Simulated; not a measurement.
Ionisation of the americium ion Am53+, [Kr] 4d6, to [Kr] 4d5 as the strength of local exchange is varied. Method: scalar-relativistic Kohn-Sham, Slater X-alpha exchange (alpha = 2/3 is LDA exchange), no correlation, spin-polarised, spherical densities, point nucleus; open shells are filled with parallel spins first (spin-orbit coupling, left out, can overturn this in heavy ions); computed with a radial shooting solver on a logarithmic mesh with Libxc functionals.

| alpha | E(Am53+) (hartree) | exchange (hartree) | IE (eV) | -e of the level emptied (eV) | <r> of it (bohr) |
|---|---|---|---|---|---|
| 0.596 | -28268.1311 | -326.2480 | 3187.2 | 3151.9 (4d) | 0.2978 |
| 0.615 | -28278.6500 | -336.7440 | 3190.2 | 3154.9 (4d) | 0.2976 |
| 0.667 | -28307.4541 | -365.5002 | 3198.1 | 3163.0 (4d) | 0.2972 |
| 0.71 | -28331.2900 | -389.3128 | 3204.7 | 3169.7 (4d) | 0.2969 |
| 0.824 | -28394.5575 | -452.5904 | 3222.2 | 3187.5 (4d) | 0.2960 |
| 0.915 | -28445.1386 | -503.2542 | 3236.3 | 3201.8 (4d) | 0.2953 |
| 0.962 | -28471.2900 | -529.4744 | 3243.5 | 3209.1 (4d) | 0.2949 |
| 1.002 | -28493.5611 | -551.8180 | 3249.7 | 3215.4 (4d) | 0.2946 |

NIST Atomic Spectra Database: 3178 eV (theoretical). The central value is not met in this range of alpha. Open shells are spherical and high-spin; term and fine-structure splittings are not resolved. Spin-orbit splitting is averaged out at the scalar-relativistic level.

Timing: 16 timed runs behind this took 0.25 s of wall time each, on one thread (processor not recorded).
